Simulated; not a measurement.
Reaction (substitution at a C–C bond): `C/[C]([GeH3])=C\F` + `C[O][Zn][OH]` → `C[O][Zn][O]C` + `F/C=[CH]/[GeH3]`

Program: an electronic-structure code. Geometries: PBE0-D4/def2-TZVP. ΔE: electronic, gas phase. CCSD(T)/CBS adds triple-zeta CCSD(T) − MP2 to the extrapolated MP2 energy (def2 sets, frozen cores). Double bonds are as drawn, so ΔE can hold a change between cis and trans. DFT in def2-TZVPP. B3LYP here is the variant with VWN-RPA as its local correlation; programs differ in this. For Ge outer-core shells are correlated without core-valence functions, which leaves a few kJ/mol of doubt a bond. Scalar relativity is left out up to krypton. One conformer a species, not always the lowest.

`C/[C]([GeH3])=C\F`:

Z-matrix (Å, degrees):
```
C
C 1 1.496
H 1 1.094 2 110.9
H 1 1.094 2 110.8 3 118.4
H 1 1.091 2 111.8 3 -120.8
Ge 2 1.941 1 119.8 3 -59.2
C 2 1.323 1 123.2 3 120.9
H 6 1.539 2 109.8 1 59.6
H 6 1.539 2 109.8 1 -59.3
H 6 1.537 2 109.5 1 -179.8
F 7 1.343 2 122.7 1 -0.0
H 7 1.084 2 126.0 1 180.0
```

`C[O][Zn][OH]`:

Cartesian coordinates in Å:
```
C 0.349 0.531 1.415
O 0.895 0.195 0.170
Zn 0.013 -0.518 -1.180
O -0.723 -1.342 -2.557
H 1.148 0.938 2.045
H -0.075 -0.334 1.943
H -0.435 1.297 1.344
H -1.172 -0.768 -3.180
```

`C[O][Zn][O]C`:

Cartesian coordinates in Å:
```
C 2.689 -0.371 0.384
O 1.802 0.475 -0.295
Zn 0.083 0.171 -0.549
O -1.607 -0.075 -0.985
C -2.714 0.320 -0.221
H 3.681 0.094 0.380
H 2.407 -0.532 1.433
H 2.786 -1.356 -0.092
H -2.740 -0.155 0.769
H -3.625 0.021 -0.751
H -2.762 1.407 -0.073
```

`F/C=[CH]/[GeH3]`:

Cartesian coordinates in Å:
```
F -1.708 0.419 -2.141
C -0.643 0.247 -1.350
C -0.747 0.036 -0.051
Ge 0.822 -0.204 1.049
H 0.282 0.306 -1.915
H -1.740 0.002 0.386
H 0.885 0.884 2.133
H 0.783 -1.578 1.738
H 2.065 -0.111 0.150
```

```tsv
level	ΔE (kcal/mol)	difference from CCSD(T)/CBS
PBE-D4	17.4	-1.1
r2SCAN-D4	17.3	-1.2
PBE0-D4	17.6	-0.9
B3LYP-D4	16.3	-2.2
ωB97M-V	17.3	-1.2
B2PLYP	16.5	-2.0
PBE	16.7	-1.8
r2SCAN	17.1	-1.4
PBE0	17.0	-1.5
MP2/def2-TZVPP	19.6	1.1
SCS-MP2/def2-TZVPP	17.8	-0.7
CCSD(T)/def2-TZVPP	17.6	-0.9
MP2/def2-QZVPP	20.1	1.6
HF/CBS(def2)	13.1	-5.4
MP2/CBS(def2)	20.5	2.0
CCSD/CBS(def2)	18.1	-0.4
CCSD(T)/CBS	18.5	0
```

Largest T1 diagnostic among the species: 0.017.

In def2-TZVPP, CCSD(T) changes the Hartree–Fock value by +4.5 kcal/mol (the triples alone add +0.5 kcal/mol) and MP2 changes it by +6.5 kcal/mol. The D4 term adds +1.2 kcal/mol with B3LYP and +0.7 kcal/mol with PBE0; it sums over pairs of atoms, weighted by their polarisabilities, and B3LYP, whose exchange is more repulsive, gets the larger term.

CCSD(T)/CBS has its own doubt, a few kJ/mol and more with outer-core shells, so smaller differences from it don't rank the levels.

Wall-clock times of runs on species here (8 to 12 atoms): PBE-D4/def2-TZVPP single point (4 runs), 1.4 to 3.1 s each; r2SCAN-D4/def2-TZVPP single point (4 runs), 3 to 6.5 s each; B97M-V/def2-TZVPP single point (2 runs), 7.5 to 11 s each; wB97M-V/def2-TZVPP single point (4 runs), 7 to 15 s each; PBE0-D4/def2-TZVP relaxation (4 runs), 13 s to 1.7 min each; CCSD(T)/def2-TZVPP single point (2 runs), 70 s to 6.5 min each. They ran on 4 threads of Arm Neoverse V1 or Arm Neoverse V2. The hosts were shared, and the program was a development build.
